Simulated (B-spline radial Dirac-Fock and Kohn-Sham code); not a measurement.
**Magnetic form factor of the 5f shell of No²¹⁺**

System: nobelium as No²¹⁺, [Xe] 4f14 5d10 5f1 6s2.

Input of the calculation (task.json; shells as n, l, electrons):

```json
{"items": [{
  "Z": 102,
  "q": 21,
  "cfg": [[1, 0, 2], [2, 0, 2], [2, 1, 6], [3, 0, 2], [3, 1, 6], [3, 2, 10], [4, 0, 2], [4, 1, 6], [4, 2, 10], [4, 3, 14], [5, 0, 2], [5, 1, 6], [5, 2, 10], [5, 3, 1], [6, 0, 2]],
  "A": 259,
  "rrms": 5.8989,
  "do": ["scatter"],
  "s": [0.0, 0.05, 0.1, 0.15, 0.2, 0.25, 0.3, 0.35, 0.4, 0.45, 0.5, 0.6, 0.7, 0.8, 0.9, 1.0, 1.1, 1.2, 1.4, 1.6, 1.8, 2.0, 2.5, 3.0, 3.5, 4.0, 5.0, 6.0],
  "pz": [0, 0.1, 0.15, 0.21, 0.31, 0.45, 0.65, 0.95, 1.4, 2.0, 2.9, 4.3, 6.2, 9.0, 13.0, 19.0, 28.0, 41.0, 59.0, 86.0, 120.0],
  "hv_scatter": [1000, 2000, 5000, 8047.8, 17479.3, 30000, 200000, 500000]
}]}
```

Command: `python xray_run.py task.json out`

The computed values come from a B-spline atomic structure program: Dirac-Fock orbitals of the configuration average with a finite nucleus. ⟨j_K⟩ is the integral of the 5f radial density with the spherical Bessel function j_K(4πsr), s = sin θ/λ.

Hund's rules give S = 1/2, L = 3, J = 5/2 for 5f1, so g = 0.857, and the dipole approximation is F = ⟨j0⟩ + C₂⟨j2⟩ with C₂ = (2 − g)/g = 1.333.

```csv
s (Å⁻¹),⟨j0⟩,⟨j2⟩,⟨j4⟩,⟨j6⟩,F (dipole)
0,1.0000,0.0000,0.0000,0.0000,1.0000
0.05,0.9883,0.0047,0.0000,0.0000,0.9945
0.1,0.9539,0.0183,0.0001,0.0000,0.9783
0.15,0.8989,0.0396,0.0006,0.0000,0.9517
0.2,0.8266,0.0669,0.0018,0.0000,0.9158
0.25,0.7410,0.0978,0.0041,0.0001,0.8715
0.3,0.6468,0.1300,0.0080,0.0003,0.8201
0.35,0.5488,0.1609,0.0137,0.0007,0.7633
0.4,0.4513,0.1884,0.0213,0.0014,0.7025
0.45,0.3583,0.2107,0.0308,0.0025,0.6393
0.5,0.2730,0.2268,0.0419,0.0042,0.5754
0.6,0.1334,0.2381,0.0670,0.0098,0.4508
0.7,0.0404,0.2234,0.0922,0.0187,0.3382
0.8,-0.0094,0.1898,0.1128,0.0304,0.2436
0.9,-0.0260,0.1466,0.1253,0.0439,0.1695
1,-0.0213,0.1025,0.1285,0.0572,0.1154
1.1,-0.0060,0.0636,0.1229,0.0688,0.0788
1.2,0.0120,0.0331,0.1107,0.0773,0.0561
1.4,0.0392,-0.0006,0.0759,0.0826,0.0385
1.6,0.0475,-0.0067,0.0415,0.0741,0.0385
```

Radial moments of the shell: ⟨r²⟩ = 0.6387, ⟨r⁴⟩ = 0.5998, ⟨r⁶⟩ = 0.7607 in powers of bohr.
